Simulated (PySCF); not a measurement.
Cartesian coordinates in Å; atom numbers follow the order of the lines, from 1:
```xyz
10

B     0.595    1.096    0.570
Cl    2.350    1.141    0.584
Cl   -0.261    2.622    0.412
C    -0.179   -0.260    0.601
C    -0.362   -0.787   -0.830
H    -1.164   -0.119    1.073
H     0.379   -0.998    1.199
H    -0.888   -1.753   -0.833
H    -0.952   -0.086   -1.442
H     0.607   -0.933   -1.331
```

PySCF calculation with PBE0-D3(BJ)/def2-SVP structure and shieldings: GIAO B3LYP/pcSseg-1; one computed conformer, isolated molecule, rapidly exchanging positions averaged, non-relativistic Hamiltonian.

Shifts are taken against calculated references (same method and geometry level): TMS for $^{13}$C (σref 179.24), $^{1}$H (σref 31.38); $^{11}$B (σref 97.83) against BF3·OEt2; $^{35}$Cl (σref 930.46) vs HCl.

```
    atoms    nucleus  count  δ (ppm)
       C4   $^{13}$C      1        ?
       B1   $^{11}$B      1     69.2
  Cl2/Cl3  $^{35}$Cl      2      272
       C5   $^{13}$C      1        ?
H8/H9/H10    $^{1}$H      3     1.10
    H6/H7    $^{1}$H      2     1.36
```

Fill in the missing shifts.

Results:


- C4: 25.5 ppm, carbon bonded to C, B, 2 H
- C5: 11.6 ppm, carbon bonded to C, 3 H

A carbon bonded to boron is broadened by the quadrupolar boron nucleus and is often missing from a measured spectrum. Shifts are as computed. Against solution values, carbons near 30 ppm lie about +2 ppm off and those near 130 ppm about +6 ppm. Of 1211 compounds with measured shifts, 218 miss one by over three times the rms of a fit or turn the order of signals round; such compounds aren't used in these exercises.

Time and hardware: the B3LYP/pcSseg-1 NMR shielding run behind this (10 atoms in its input) took 19 s of wall time on one thread of Intel Xeon at 2.5 GHz, with a peak memory of 0.68 GiB. The host was shared, so the time is rough.
